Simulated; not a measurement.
A nudged elastic band was laid between two geometries of CH₅AlFO (9 atoms, charge 1, multiplicity 1).

The calculation used an electronic-structure code, RKS B3LYP-D4/def2-SVP.

```
movable images  : 7
climbing image  : yes
spring          : 5.0 eV/Å²
optimiser       : quadratic models (default)
start path      : IDPP
force threshold : 0.03 eV/Å
iteration limit : 44
end points      : relaxed
```

First end point:

```xyz
9
Properties=species:S:1:pos:R:3
O -0.430 1.224 -0.129
C 0.749 0.277 -0.230
Al -0.014 -1.422 0.547
F -1.607 -0.825 0.591
H -0.542 1.888 -0.836
H -1.261 0.691 0.071
H 1.022 0.212 -1.294
H 1.565 0.773 0.314
H 0.518 -2.817 0.965
```

Last end point:

```xyz
9
Properties=species:S:1:pos:R:3
O -0.545 1.027 -0.588
C 0.719 0.225 -0.351
Al 0.012 -1.379 0.648
F -1.542 -0.714 0.852
H -0.476 2.001 -0.573
H -1.282 0.656 -0.009
H 1.150 0.065 -1.349
H 1.402 0.862 0.232
H 0.562 -2.743 1.138
```

Q: Which bonds break or form, and what moves?

A: No bond is made or broken. The height of O1 over the plane of its neighbours goes from 0.29 to -0.29 Å. The two ends are copies of one structure, up to a mirror image or an exchange of like atoms.

Q: Give the energies along the band, and the barrier.

A: The forces met the threshold. The highest image is number 4 of 0 to 8, 4.1 kJ/mol above the ends, which have the same energy within 2 meV. A vibrational analysis at the climbing image gives one clearly imaginary mode, 381i cm⁻¹: a first-order saddle point. Limits of this set-up: the dipole of an ion depends on the origin.

```tsv
image	path coordinate (Å)	energy (kJ/mol)	height of O1 over the plane of its neighbours (Å)
0	0.00	0.0	0.29
1	0.10	0.4	0.25
2	0.19	1.7	0.18
3	0.29	3.3	0.09
4	0.38	4.1	0.00
5	0.48	3.4	-0.09
6	0.57	1.7	-0.18
7	0.67	0.4	-0.25
8	0.76	0.0	-0.29
```

Q: What is the geometry of the highest image?

A: 
```xyz
9
Properties=species:S:1:pos:R:3
O -0.485 1.108 -0.358
C 0.741 0.248 -0.289
Al 0.001 -1.403 0.605
F -1.583 -0.793 0.732
H -0.509 2.005 -0.739
H -1.305 0.680 0.029
H 1.096 0.121 -1.323
H 1.492 0.812 0.282
H 0.552 -2.779 1.061
```

Q: What are the harmonic wavenumbers there?

A: 381i, 158, 272, 387, 398, 525, 615, 616, 723, 766, 841, 1018, 1215, 1278, 1440, 1507, 2078, 3082, 3156, 3235, 3745 cm⁻¹.

The run took 3.3 min on 1 thread of Arm Neoverse N1, on a shared host, peak memory 0.16 GiB.
